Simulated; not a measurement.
Redistribution: Si(CH3)3Cl + C3H10Si → SiH(CH3)3 + C3H9ClSi

Species: Si(CH3)3Cl (chlorotrimethylsilane), singlet; C3H10Si `CC(C)[SiH3]`, singlet; SiH(CH3)3 (trimethylsilane), singlet; C3H9ClSi `CC(C)[SiH2]Cl`, singlet. The partners trade Cl for H; both sit on Si, so the bond types are kept.

Shapes, held fixed at every level: PBE0-D4/def2-TZVP. Flexible molecules stand in one conformer, not always the lowest. Programs: an electronic-structure code. The zero-point and thermal change to 298 K, harmonic and unscaled (PBE0-D4/def2-TZVP), is +1.1 kJ/mol.

| level | kind | ΔH(298 K) (kJ/mol) | less CCSD(T)/CBS estimate | core time (sum over the molecules) |
| --- | --- | --- | --- | --- |
| B3LYP-D4/def2-TZVPP | global hybrid | +14.8 | +0.7 | 2 min |
| PBE0-D4/def2-TZVPP | global hybrid | +14.7 | +0.6 | 72 s |
| wB97X-V/def2-TZVPP | range-separated hybrid | +14.5 | +0.4 | 2.9 min |
| CCSD(T)/def2-SVP | coupled cluster or CI | +14.5 | +0.4 | 1.9 min |
| CCSD/def2-SVP | coupled cluster or CI | +14.2 | +0.1 | – |
| CCSD/def2-TZVPP | coupled cluster or CI | +14.1 | 0.0 | – |
| CCSD(T)/CBS estimate | coupled cluster or CI | +14.1 | 0.0 | 2.1 h |

The highest level, CCSD(T)/CBS estimate, gives ΔH(298 K) = +14.1 kJ/mol; the levels span +14.1 to +14.8. The column of differences is taken from that level and isn't an error. No measured value is set beside it here. The CBS estimate extrapolates MP2 from def2-TZVPP and def2-QZVPP and adds CCSD(T) − MP2 in the triple-zeta set, cores frozen. Core time is wall time times threads, on shared x86 and Arm servers, and rough.

Run times: 24 of the runs behind this (inputs of 14 atoms) took 2.8 s to 16 min of wall time each (median 8 s), on 4 threads of AMD EPYC 7B13 or Arm Neoverse V1 (where recorded). Among them: PBE0-D4/def2-TZVPP single point (4 runs), 2.8 to 4.8 s each; CCSD(T)/def2-TZVPP single point (4 runs), 1.7 to 16 min each. Each time covers all that its run computed. Some hosts were shared, so the times are rough. The program was a development build.
